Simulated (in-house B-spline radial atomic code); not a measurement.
Checks on a self-consistent run for Po⁹⁺, 2s2 2p6 3s2 3p6 3d10 4s2 4p6 4d10 4f14 5s2 5p6 5d9. Method: Dirac-Hartree-Fock, average of configuration, Fermi nucleus of rms radius 5.5628 fm. Calculated with a B-spline radial code for spherical atoms.

```csv
orbital,q,ε (Eh),<1/r>,<r²>,small-component weight
2s1/2,2,-659.75695,26.7526,0.00484107,0.024878
2p1/2,2,-642.70717,26.8277,0.00333296,0.025086
2p3/2,4,-544.46687,20.986,0.00448309,0.021901
3s1/2,2,-168.49701,9.84843,0.0309988,0.0084991
3p1/2,2,-158.63419,9.79585,0.0277232,0.0084814
3p3/2,4,-136.15865,8.2639,0.0337902,0.0075548
3d3/2,4,-117.50300,8.17319,0.02555,0.0074565
3d5/2,6,-112.68539,7.8307,0.0272173,0.0072002
4s1/2,2,-45.21202,4.19388,0.146126,0.0029676
4p1/2,2,-40.46788,4.10565,0.145585,0.0028901
4p3/2,4,-34.74206,3.59747,0.173148,0.0025603
4d3/2,4,-26.29515,3.41162,0.176261,0.0023596
4d5/2,6,-25.18277,3.2926,0.185811,0.0022658
4f5/2,6,-13.92674,2.98504,0.190497,0.0019077
4f7/2,8,-13.65963,2.9401,0.195683,0.0018692
5s1/2,2,-12.77862,1.77888,0.677861,0.00083787
5p1/2,2,-10.89281,1.68515,0.739819,0.00077015
5p3/2,4,-9.66614,1.51099,0.872575,0.00067157
5d3/2,3.6,-6.65880,1.30936,1.13095,0.00052768
5d5/2,5.4,-6.47345,1.26779,1.19221,0.00050207
```

Electron-electron repulsion V_ee = 7242.6251 hartree.

Q: What total energy follows from the eigenvalues?

A: The eigenvalues count the repulsion twice, so E = Σqε - V_ee = -8032.196 - 7242.625 = -15274.821 hartree; the run printed -15274.821.

Q: Does the Dirac virial theorem hold?

A: For a point nucleus E = -2c²Σq·w, with w the small-component weight. Here Σq·w = 0.40664 and c = 137.0360, so the ratio E/(-2c²Σq·w) is 1.000145; the finite nucleus accounts for the departure from 1.

Q: What diamagnetic shielding (Lamb formula) and susceptibility (Langevin formula) do the radii give?

A: σ = (α²/3)Σq<1/r> = 473.479/(3·137.036²) = 8404.5 ppm, and χ = -0.79199×10⁻⁶·Σq<r²> = -18.37×10⁻⁶ cm³/mol with Σq<r²> = 23.192 bohr². Both are non-relativistic formulas without the paramagnetism of open shells; for so heavy an element the full relativistic shielding is larger by tens of per cent.

Timing: the calculation behind this took 1 s of wall time on one thread (processor not recorded).
